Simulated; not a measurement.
The numbers below are computed, except where a source is named.
Mn+, configuration [Ar] 3d5 4s1.

Level of theory: scalar-relativistic Kohn-Sham, MS2 meta-GGA, spin-unpolarised, spherical densities, finite nucleus; meta-GGA in the generalised Kohn-Sham scheme; Fermi nuclear charge, rms radius 3.7057 fm (a radial shooting solver on a logarithmic mesh with Libxc functionals).

Energy parts (eV):
| part | energy |
|---|---|
| total | -31513.191 |
| kinetic | 31861.565 |
| electron-nucleus | -75022.142 |
| Hartree | 13057.866 |
| exchange-correlation | -1410.481 |

Orbitals (lengths in bohr, moments of r in powers of bohr; <r^-3> diverges for s and p1/2; r(max) is where P^2 peaks):
[
 {"orbital": "1s", "occ.": "2", "eigenvalue (eV)": "-6452.865", "<r^2>": "0.004980", "<1/r>": "24.94", "<r^-3>": "-", "r(max)": "0.03986"},
 {"orbital": "2s", "occ.": "2", "eigenvalue (eV)": "-759.4457", "<r^2>": "0.09151", "<1/r>": "5.325", "<r^-3>": "-", "r(max)": "0.2317"},
 {"orbital": "2p", "occ.": "6", "eigenvalue (eV)": "-641.4528", "<r^2>": "0.07501", "<1/r>": "5.201", "<r^-3>": "417.5", "r(max)": "0.1887"},
 {"orbital": "3s", "occ.": "2", "eigenvalue (eV)": "-96.8971", "<r^2>": "0.8307", "<1/r>": "1.656", "<r^-3>": "-", "r(max)": "0.7367"},
 {"orbital": "3p", "occ.": "6", "eigenvalue (eV)": "-64.1027", "<r^2>": "0.9605", "<1/r>": "1.516", "<r^-3>": "50.34", "r(max)": "0.7543"},
 {"orbital": "3d", "occ.": "5", "eigenvalue (eV)": "-14.7282", "<r^2>": "1.882", "<1/r>": "1.136", "<r^-3>": "4.044", "r(max)": "0.7654"},
 {"orbital": "4s", "occ.": "1", "eigenvalue (eV)": "-11.8090", "<r^2>": "9.029", "<1/r>": "0.4568", "<r^-3>": "-", "r(max)": "2.386"},
 {"orbital": "4p", "occ.": "0", "eigenvalue (eV)": "-7.0931", "<r^2>": "14.34", "<1/r>": "0.3602", "<r^-3>": "2.740", "r(max)": "2.944"}
]

The highest occupied level is 4s at -11.809 eV. The density falls to 0.001 e/bohr^3 at r = 3.96 bohr. For comparison, the ionisation energy in NIST's Atomic Spectra Database is 15.640 eV (measured). In exact Kohn-Sham theory the highest level is minus the ionisation energy, but local and semilocal functionals leave it too shallow, through self-interaction and a potential that decays too fast; potentials with the right tail come closer. The electron density at the nucleus is 1.326e+04 e/bohr^3 (large components only).

Beside tabulated values, note that spin-unpolarised runs miss the spin-polarisation part of the exchange energy of open shells.

The calculation behind this took 0.11 s (wall time) on one thread (processor not recorded).
